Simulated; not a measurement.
Stepwise reaction of `COB(S)S` with water, as a gas-phase model of exchange steps in deposition or etching. ΔE in kJ/mol.

Gas-phase electronic energies from the program, PBE0-D4/def2-TZVP geometries. CCSD(T)/CBS adds triple-zeta CCSD(T) − MP2 to the extrapolated MP2 energy (def2 sets, frozen cores). This one scheme is used for every species. Functionals use def2-TZVPP. B3LYP here is the variant with VWN-RPA as its local correlation; programs differ in this. One conformer a species, not always the lowest.

```json
{"step": "1", "reaction": "`COB(S)S` + H₂O → `COB(O)S` + H₂S", "PBE-D4": "-50.7", "B3LYP-D4": "-61.3", "ωB97M-V": "-63.2", "CCSD(T)/CBS": "-55.2"}
{"step": "2", "reaction": "`COB(O)S` + H₂O → `COB(O)O` + H₂S", "PBE-D4": "-53.4", "B3LYP-D4": "-65.0", "ωB97M-V": "-65.3", "CCSD(T)/CBS": "-60.0"}
```

By hand: ΔE of the 2 steps together at CCSD(T)/CBS.

(-55.2) + (-60.0) = -115.2 kJ/mol, or -57.6 kJ/mol a step.

In ΔE the steps differ by no more than 4.8 kJ/mol. All are downhill at CCSD(T)/CBS. PBE-D4 differs from CCSD(T)/CBS by 4.5 to 6.6 kJ/mol a step. Only this route is followed, and other bonds may react first. Isolated molecules leave out the surface, adducts and barriers. Largest T1 diagnostic: 0.013.

Wall-clock times of runs on species here (3 to 10 atoms): PBE-D4/def2-TZVPP single point (5 runs), 0.2 to 3.4 s each; PBE0-D4/def2-TZVP vibrational analysis (4 runs), 0.8 to 95 s each. They ran on 2 to 4 threads of various AMD EPYC, Arm Neoverse and Intel Xeon processors (where recorded). Some hosts were shared, so the times are rough. The program was a development build.
